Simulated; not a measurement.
All-electron atom: Po III in [Hg] 6p2. Method: Dirac Kohn-Sham, PBEsol, spin-unpolarised, spherical densities, finite nucleus; open shells fill j = l - 1/2 first; Fermi nuclear charge, rms radius 5.5628 fm; computed with a radial shooting solver on a logarithmic mesh with Libxc functionals.

Normalised radial functions P(r) = r R(r) (large component), r in bohr:

r	5p3/2
0.0009665	0.0018
0.001562	0.0044
0.002524	0.0106
0.004079	0.0247
0.006593	0.0551
0.01065	0.1149
0.01722	0.2125
0.02783	0.3165
0.04497	0.2932
0.07267	-0.0393
0.1174	-0.4522
0.1898	-0.0873
0.3067	0.6710
0.4957	-0.0991
0.8011	-1.2012
1.295	-0.7444
2.092	-0.1252
3.381	-0.0044
5.464	0.0000
8.831	0.0000
14.27	0.0000

5p3/2: eigenvalue -116.10 eV, 3 radial nodes at r = 0.0698, 0.199, 0.480 bohr, <r> = 0.947 bohr, 90 % of the charge inside 1.36 bohr.

Time and hardware: the calculation behind this took 0.18 s on one thread (processor not recorded).
